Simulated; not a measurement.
W(C5H4Me)2F2 (C₁₂H₁₄F₂W). Total charge 0; singlet. Geometry PBE0-D4/def2-SVP.

```xyz
29

W    -0.3813   -0.1947   -0.0274
C     0.9363   -0.8329   -1.9799
C     1.4358    0.1478   -2.9788
C     1.5732   -1.1744   -0.7484
C     0.7229   -2.1247   -0.0787
C    -0.4888   -2.2863   -0.8398
C    -0.3163   -1.4760   -2.0057
H     0.9914   -0.0338   -3.9666
H     2.5305    0.0972   -3.0638
H     1.1535    1.1610   -2.6476
H     2.5804   -0.8832   -0.4563
H     1.0102   -2.7203    0.7811
H    -1.2948   -2.9948   -0.6633
H    -1.0824   -1.2962   -2.7583
C    -0.4976    1.4517    1.7713
C    -0.2922    2.9077    1.5548
C    -1.7209    0.7624    1.6590
C    -1.5256   -0.6415    1.8525
C    -0.1155   -0.8016    2.0961
C     0.5285    0.4814    1.9781
H     0.5498    3.2786    2.1566
H    -1.1959    3.4768    1.8137
H    -0.0640    3.0744    0.4883
H    -2.6608    1.2256    1.3632
H    -2.3071   -1.3906    1.9567
H     0.3633   -1.7095    2.4466
H     1.5785    0.7016    2.1615
F     0.0489    1.5261   -0.9098
F    -2.0599    0.2685   -0.9550
```

In the def2 sets W takes a core potential; there is no spin–orbit coupling.

Estimate the orbital energies around the gap (eV) with PBE-D4/def2-SVP, PBE-D4/def2-TZVP, r2SCAN-D4/def2-TZVP, PBE0-D4/def2-SVP, PBE0-D4/def2-TZVP.


```
orbital  PBE-D4/def2-SVP  PBE-D4/def2-TZVP  r2SCAN-D4/def2-TZVP  PBE0-D4/def2-SVP  PBE0-D4/def2-TZVP
 HOMO−5            -7.15             -7.20                -7.49             -8.79              -8.85
 HOMO−4            -6.88             -6.96                -7.24             -8.29              -8.25
 HOMO−3            -6.56             -6.58                -6.82             -7.89              -7.83
 HOMO−2            -6.29             -6.33                -6.56             -7.52              -7.50
 HOMO−1            -5.96             -5.96                -6.17             -7.15              -7.09
   HOMO            -3.80             -3.80                -3.95             -4.91              -4.84
   LUMO            -1.47             -1.51                -1.29             -0.56              -0.56
 LUMO+1            -1.18             -1.23                -1.00             -0.27              -0.28
 LUMO+2            -0.75             -0.79                -0.58              0.15               0.17
 LUMO+3            -0.26             -0.33                -0.10              0.71               0.67
 LUMO+4             0.21              0.13                 0.45              1.23               0.93
 LUMO+5             0.30              0.18                 0.47              1.27               1.17
```

Wall-clock times with 29 atoms in the input: PBE-D4/def2-SVP single point, 3.1 s; PBE0-D4/def2-SVP single point, 6 s; PBE-D4/def2-TZVP single point, 7 s; r2SCAN-D4/def2-TZVP single point, 11 s; PBE0-D4/def2-TZVP single point, 26 s. They ran on 6 threads of Intel Xeon 6975P-C. Launch command: `dft run in.yaml --threads 6 --pin off --events-out ev --progress --plain --max-ram 7833MiB`. The times give a sense of scale, and aren't a controlled comparison. The hosts were shared, so the times are rough. The program was a development build.
